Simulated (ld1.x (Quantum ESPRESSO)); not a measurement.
# Varying the TM potential for Ac (Z = 89)

Base potential:

```
Element                 : actinium
Generator               : ld1.x (Quantum ESPRESSO) 7.5
Type                    : norm-conserving Troullier–Martins (Kleinman–Bylander form)
Functional              : PBE
Relativity              : fully relativistic
Frozen core             : [Xe] 4f14 5d10
Valence charge          : 11
Reference configuration : 5f0 6s2 6p6 6d1 7s1 7p0 (charge +1)
Partial waves           : 6s (bound): rc 2.70 bohr; 6d (bound): rc 3.25 bohr; 5f (bound, empty): rc 1.80 bohr; 6p (bound): rc 1.85 bohr
Local potential         : the p channel
Core correction         : none
```

Open shells are filled in proportion to 2j + 1 (rel_dist='average').

Occupied shells without a wave of their own: 7s. They enter only through the test configuration that unscreens the potential.

Cutoffs, loose and tight: the cutoffs (Ry, on a coarse ladder) from which the occupation-weighted sum of valence levels, in a spherical-Bessel basis at the reference potential, stays within 10 and 1 mRy of its value at 400 Ry. They do not see the model core or the augmentation charge, which bear on the density cutoff. Test errors are all-electron minus pseudo excitation energies from the reference, over the configurations 5f0 6s2 6p6 6d1 7s2 7p0; 5f0 6s2 6p6 6d1 7s0 7p0; 5f0 6s2 6p6 6d0 7s0 7p0; 5f0 6s2 6p6 6d0 7s2 7p1; 5f1 6s2 6p6 6d0 7s1 7p0; 5f0 6s1 6p6 6d1 7s2 7p0; 5f0 6s2 6p6 6d1 7s0 7p2. A dash means not determined; rows that change the core or the reference have their own tests. The largest error is taken over the tests solved by every variant that gives reliable tests at all: 5f0 6s1 6p6 6d1 7s2 7p0; 5f0 6s2 6p6 6d0 7s0 7p0; 5f0 6s2 6p6 6d1 7s0 7p0; 5f0 6s2 6p6 6d1 7s2 7p0; 5f1 6s2 6p6 6d0 7s1 7p0.

Cutoffs are not given where the Bessel-basis levels miss the radial ones by over 6 mRy, ghosts where they miss by over 20 mRy; a channel whose overlap is not positive is not tested.

| change | outcome | bound ghosts | largest test error (meV) |
| --- | --- | --- | --- |
| base | generated, misses its reference levels by 4.81 eV | not determined | -931 |
| all radii scaled by about 0.76 (s 2.06, p 1.42, d 2.48, f 1.38 bohr) | failed: run_pseudo: Errors in PS-KS equation | – | – |
| all radii scaled by about 0.85 (s 2.30, p 1.58, d 2.76, f 1.54 bohr) | failed: run_pseudo: Errors in PS-KS equation | – | – |
| all radii scaled by about 0.92 (s 2.50, p 1.70, d 3.00, f 1.66 bohr) | generated, misses its reference levels by 4.86 eV | not determined | -951 |
| all radii scaled by about 1.22 (s 3.30, p 2.26, d 3.98, f 2.20 bohr) | generated, misses its reference levels by 4.81 eV | not determined | -2274 |
| all radii scaled by about 1.29 (s 3.48, p 2.38, d 4.20, f 2.32 bohr) | generated, misses its reference levels by 4.80 eV | not determined | -2719 |
| all radii scaled by about 1.36 (s 3.68, p 2.52, d 4.44, f 2.46 bohr) | generated, misses its reference levels by 4.78 eV | not determined | -3343 |

**Question.** What comes out with this change to the base: all radii scaled by about 1.14 (s 3.08, p 2.10, d 3.70, f 2.06 bohr)?

**Answer.** outcome: generated, misses its reference levels by 4.81 eV; bound ghosts: not determined; largest test error (meV): -1793.

**Question.** What comes out with this change to the base: all radii scaled by about 1.07 (s 2.88, p 1.98, d 3.46, f 1.92 bohr)?

**Answer.** outcome: generated, misses its reference levels by 4.81 eV; bound ghosts: not determined; largest test error (meV): -1282.

Reading the sweep of the scale of all radii (base = 1) (base included, trends over the rows without a ghost): The generation fails at 0.76, 0.85.

Cost: 9 timed runs behind this (2 unconverged or failed) lasted 0.97 to 5.2 s of wall time each (median 3.5 s), on one thread (processor not recorded).
